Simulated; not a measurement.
Reactions of `BBN`.

Program: an electronic-structure code. Geometries: PBE0-D4/def2-TZVP. ΔE: electronic, gas phase. CBS: MP2 limit from def2 TZ/QZ plus the TZ coupled-cluster correction, frozen cores. This one scheme is used for every species, atoms too. DFT in def2-TZVPP. B3LYP here is the variant with VWN-RPA as its local correlation; programs differ in this. No spin–orbit coupling; open shells (•) take unrestricted orbitals. Spin–orbit coupling would lower the free atoms: a little for B. Bonds to Ge are less sure, by a few kJ/mol each and by 10 to 20 or more in all where they break to atoms, as the def2 sets lack core-valence functions. Scalar relativity is left out up to krypton. One conformer a species, not always the lowest.

```
                                   reaction  CCSD(T)/CBS(def2) (eV)
                  `BBN` + H–F → `NBF` + BH₃                       ?
 `BBN` + `[OH][AlH2]` → `BB[O][AlH2]` + NH₃                    0.04
                 `BBN` + HCl → `NBCl` + BH₃                   -1.12
                 `BBN` + HCl → `BBCl` + NH₃                    0.36
                  `BBN` + H₂O → `BBO` + NH₃                    0.04
                    `BBN` + H₂ → `BB` + NH₃                    1.09
`BBN` + `OC[SiH2]Cl` → `BOC[SiH2]Cl` + `BN`                   -1.80
        `BBN` + `NC(F)S` → `BNC(F)S` + `BN`                   -1.70
 `BBN` + `[SH][GeH3]` → `NB[S][GeH3]` + BH₃                       ?
                   `BBN` → 2 B• + 5 H• + N•                       ?
```

Problem. Fill in the missing values. (Best estimate.)

Solution. The program gave: `BBN` + H–F → `NBF` + BH₃: -1.55 eV; `BBN` + `[SH][GeH3]` → `NB[S][GeH3]` + BH₃: -0.90 eV; `BBN` → 2 B• + 5 H• + N•: +28.72 eV.

Largest T1 diagnostic: 0.014, for `BB[O][AlH2]`.

Wall times of runs on species here (2 to 11 atoms): PBE0-D4/def2-TZVPP single point (21 runs), 0.05 to 4 s each; PBE0-D4/def2-TZVP relaxation (21 runs), 0.15 to 57 s each; CCSD(T)/def2-TZVPP single point (21 runs), 0.1 s to 2.1 min each; PBE0-D4/def2-TZVP vibrational analysis (19 runs), 0.15 s to 2.5 min each. They ran on 2 to 4 threads of various AMD EPYC, Arm Neoverse and Intel Xeon processors (where recorded). Some hosts were shared with other jobs. The program was a development build.
